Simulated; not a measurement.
Species: the uranium ion U14+. Configuration: [Xe] 4f14 5d10 (the NIST ground configuration). Calculated with a radial shooting solver on a logarithmic mesh with Libxc functionals: non-relativistic Kohn-Sham, TPSS, spin-polarised, spherical densities, point nucleus; meta-GGA in the generalised Kohn-Sham scheme; relativity is left out, which matters for an element this heavy.

X-ray form factor f0, the Fourier transform of the density (f0(0) = 78):

sin(theta)/lambda (1/angstrom)  f0 (electrons)
0.05                                    77.663
0.1                                     76.670
0.15                                    75.072
0.2                                     72.951
0.25                                    70.410
0.3                                     67.560
0.4                                     61.392
0.5                                     55.253
0.6                                     49.678
0.8                                     40.887
1                                       34.603
1.25                                    28.479
1.5                                     23.416
2                                       16.630

Cost: the calculation behind this took 0.23 s of wall time on one thread (processor not recorded).
